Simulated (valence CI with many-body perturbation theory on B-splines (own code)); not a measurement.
# Ds XXXVIII: E2, M1 decay

Computed by configuration interaction combined with many-body perturbation theory (CI+MBPT): five valence electrons over a frozen Dirac-Fock core [Xe] 4f14, a basis of 7 s, 7 p, 8 d, 6 f, 4 g, 1 h functions for each j, with the one-electron correlation potential Σ1, the two-electron term Σ2, the three-electron term Σ3, Breit, model QED; selected CI, second order for the rest, scaled by the run's own slope (own B-spline code, finite nucleus).

The last digits are not significant, and no measured levels were compared; by estimate large intervals hold to a few tenths of a per cent, small ones and those within an open d or f shell to about a per cent. Excitations out of the core, of the other parity, are not computed and may begin above about 125 eV (a cautious bound); beyond it only levels of the ground parity were kept, without lifetimes.

Lines 1 to 50 of 120 in falling wavelength, among levels below 1011000 cm⁻¹, chosen from the decays that carry over 1 % of a level's rate. Wavelengths and rates use the calculated energies. Electric multipoles are in the length gauge, E1 and E2 with the static RPA response of the core. Weak lines are less certain than strong ones. Lines between different terms over intervals too small for the method are left out, as are lines whose strength nearly cancels. The highest levels of a list are the least certain. Branching is blank where the lifetime is uncertain.

Levels are named by their leading jj configuration (3d3/2^4 stands for four electrons in 3d with j = 3/2), which in mixed levels can hold well under half, so a name can repeat and another be missing. Letters in brackets count levels of one name in rising energy.

```csv
λ vac (nm),Upper,Lower,Type,A (s⁻¹),Branch %
1342,(5d3/2^3 5d5/2^2) J=11/2,(5d3/2^3 5d5/2^2) J=7/2 [a],E2,5.10e-07,
898.1,(5d3/2^3 5d5/2^2) J=9/2,(5d3/2^3 5d5/2^2) J=11/2,M1,9.66e+00,1.3
538.0,(5d3/2^3 5d5/2^2) J=9/2,(5d3/2^3 5d5/2^2) J=7/2 [a],M1,5.30e+01,7.4
299.1,(5d3/2^3 5d5/2^2) J=1/2,(5d3/2^3 5d5/2^2) J=3/2 [a],M1,6.55e+02,26.2
266.7,(5d3/2^3 5d5/2^2) J=7/2 [b],(5d3/2^3 5d5/2^2) J=7/2 [a],M1,8.60e+01,1.1
178.0,(5d3/2^3 5d5/2^2) J=5/2 [b],(5d3/2^3 5d5/2^2) J=5/2 [a],M1,1.01e+03,10.8
127.2,(5d3/2^3 5d5/2^2) J=3/2 [b],(5d3/2^3 5d5/2^2) J=3/2 [a],M1,7.39e+02,2.2
89.70,(5d3/2^3 5d5/2^2) J=3/2 [b],(5d3/2^3 5d5/2^2) J=5/2 [a],M1,5.34e+02,1.6
49.39,(5d3/2^2 5d5/2^3) J=1/2 [a],(5d3/2^3 5d5/2^2) J=3/2 [b],M1,4.43e+04,6.8
47.89,(5d3/2^2 5d5/2^3) J=3/2 [a],(5d3/2^3 5d5/2^2) J=3/2 [b],M1,2.25e+04,2.7
47.52,(5d3/2^2 5d5/2^3) J=5/2 [b],(5d3/2^3 5d5/2^2) J=3/2 [b],M1,2.28e+04,4.7
44.35,(5d3/2 5d5/2^4) J=11/2,(5d3/2^2 5d5/2^3) J=9/2 [c],M1,8.66e+03,1.2
42.73,(5d3/2^2 5d5/2^3) J=5/2 [c],(5d3/2^3 5d5/2^2) J=3/2 [b],M1,1.24e+05,21.3
41.80,(5d3/2^2 5d5/2^3) J=9/2 [a],(5d3/2^3 5d5/2^2) J=7/2 [b],M1,4.82e+04,13.9
41.40,(5d3/2^2 5d5/2^3) J=7/2 [a],(5d3/2^3 5d5/2^2) J=5/2 [b],M1,8.33e+04,16.1
41.38,(5d3/2^2 5d5/2^3) J=5/2 [a],(5d3/2^3 5d5/2^2) J=3/2 [a],M1,2.48e+04,2.8
40.70,(5d3/2^2 5d5/2^3) J=5/2 [a],(5d3/2^3 5d5/2^2) J=7/2 [a],M1,5.41e+04,6.1
40.48,(5d3/2 5d5/2^4) J=3/2 [a],(5d3/2^2 5d5/2^3) J=1/2 [b],M1,2.48e+04,2.2
40.38,(5d3/2^2 5d5/2^3) J=1/2 [a],(5d3/2^3 5d5/2^2) J=1/2,M1,1.64e+05,25.2
40.20,(5d3/2^3 5d5/2^2) J=5/2 [a],(5d3/2^4 5d5/2) J=5/2,M1,4.65e+05,100.0
40.05,(5d3/2^2 5d5/2^3) J=1/2 [b],(5d3/2^3 5d5/2^2) J=3/2 [b],M1,1.72e+04,4.2
39.96,(5d3/2^2 5d5/2^3) J=7/2 [a],(5d3/2^3 5d5/2^2) J=9/2,M1,1.15e+05,22.2
39.38,(5d3/2^2 5d5/2^3) J=3/2 [a],(5d3/2^3 5d5/2^2) J=1/2,M1,4.41e+04,5.2
39.20,(5d3/2^2 5d5/2^3) J=11/2,(5d3/2^3 5d5/2^2) J=9/2,M1,5.09e+04,14.6
39.13,(5d3/2^2 5d5/2^3) J=5/2 [b],(5d3/2^3 5d5/2^2) J=7/2 [b],M1,5.27e+04,10.9
38.92,(5d3/2 5d5/2^4) J=7/2 [b],(5d3/2^2 5d5/2^3) J=9/2 [c],M1,1.18e+05,18.2
38.84,(5d3/2 5d5/2^4) J=7/2 [a],(5d3/2^2 5d5/2^3) J=5/2 [c],M1,8.88e+04,9.8
38.74,(5d3/2^2 5d5/2^3) J=9/2 [a],(5d3/2^3 5d5/2^2) J=9/2,M1,4.62e+03,1.3
38.69,(5d3/2 5d5/2^4) J=5/2 [a],(5d3/2^2 5d5/2^3) J=3/2 [a],M1,1.01e+05,7.8
38.52,(5d3/2 5d5/2^4) J=9/2,(5d3/2^2 5d5/2^3) J=7/2 [c],M1,6.75e+04,10.5
38.06,(5d3/2 5d5/2^4) J=3/2 [a],(5d3/2^2 5d5/2^3) J=5/2 [c],M1,9.32e+04,8.4
37.86,(5d3/2^2 5d5/2^3) J=3/2 [a],(5d3/2^3 5d5/2^2) J=5/2 [b],M1,1.45e+05,17.3
37.80,(5d3/2 5d5/2^4) J=7/2 [a],(5d3/2^2 5d5/2^3) J=9/2 [b],M1,7.75e+04,8.6
37.63,(5d3/2^2 5d5/2^3) J=5/2 [b],(5d3/2^3 5d5/2^2) J=5/2 [b],M1,1.70e+05,35.2
37.56,(5d3/2^2 5d5/2^3) J=11/2,(5d3/2^3 5d5/2^2) J=11/2,M1,2.96e+05,85.2
37.20,(5d3/2^2 5d5/2^3) J=7/2 [a],(5d3/2^3 5d5/2^2) J=7/2 [a],M1,1.88e+05,36.1
37.14,(5d3/2^2 5d5/2^3) J=9/2 [a],(5d3/2^3 5d5/2^2) J=11/2,M1,1.14e+05,32.8
37.03,(5d3/2 5d5/2^4) J=5/2 [b],(5d3/2^2 5d5/2^3) J=7/2 [c],M1,4.77e+04,6.8
36.75,(5d3/2^2 5d5/2^3) J=9/2 [b],(5d3/2^3 5d5/2^2) J=7/2 [b],M1,4.96e+04,9.2
36.73,(5d3/2 5d5/2^4) J=11/2,(5d3/2^2 5d5/2^3) J=9/2 [b],M1,6.77e+04,9.8
36.42,(5d3/2^2 5d5/2^3) J=5/2 [a],(5d3/2^3 5d5/2^2) J=5/2 [a],M1,8.09e+05,90.8
36.18,(5d3/2^2 5d5/2^3) J=7/2 [b],(5d3/2^3 5d5/2^2) J=7/2 [b],M1,5.78e+04,33.8
36.14,(5d3/2^2 5d5/2^3) J=9/2 [a],(5d3/2^3 5d5/2^2) J=7/2 [a],M1,1.79e+05,51.5
36.02,(5d3/2^3 5d5/2^2) J=7/2 [a],(5d3/2^4 5d5/2) J=5/2,M1,2.13e+05,99.5
35.82,(5d3/2^2 5d5/2^3) J=5/2 [c],(5d3/2^3 5d5/2^2) J=7/2 [b],M1,1.69e+05,29.0
35.76,(5d3/2^2 5d5/2^3) J=3/2 [b],(5d3/2^3 5d5/2^2) J=1/2,M1,2.85e+04,12.5
35.58,(5d3/2 5d5/2^4) J=5/2 [a],(5d3/2^2 5d5/2^3) J=7/2 [a],M1,2.10e+05,16.2
35.58,(5d3/2 5d5/2^4) J=7/2 [a],(5d3/2^2 5d5/2^3) J=5/2 [b],M1,1.43e+05,15.9
35.58,(5d3/2^2 5d5/2^3) J=1/2 [a],(5d3/2^3 5d5/2^2) J=3/2 [a],M1,4.41e+05,67.8
35.55,(5d3/2 5d5/2^4) J=9/2,(5d3/2^2 5d5/2^3) J=7/2 [b],M1,8.42e+04,13.1
```

Time and hardware: the calculation behind this needed 11 min (wall time) on one thread of Intel Xeon at 2.3 GHz. The host was shared with other jobs.
